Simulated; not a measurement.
Values are calculated unless marked as measured or tabulated.
Correlation energies from several functionals, in hartree. Species: He+ 1s1; Ra [Rn] 7s2. Code: a radial shooting solver on a logarithmic mesh with Libxc functionals. Model: non-relativistic Kohn-Sham, r2SCAN, spin-polarised, spherical densities, point nucleus; meta-GGA in the generalised Kohn-Sham scheme. Every spin shell is full or empty, so the densities are truly spherical. Functionals are evaluated on that one density, not self-consistently.

functional         He+       Ra
PW92         -0.029449  -9.1811
PZ           -0.029571  -9.1923
Wigner               0  -4.7324
Chachiyo     -0.029221  -9.0838
PBEsol      -0.0084325  -6.0712
LYP                  0  -4.7539
PW91        -0.0072880  -5.8205
AM05         -0.025733  -8.6609
SCAN                 0  -5.4623
B95                  0  -6.7565
Tao-Mo               0  -5.3088

Time and hardware: of two timed runs behind this, the shorter needed 0.09 s of wall time and the longer 0.43 s, on one thread (processor not recorded).
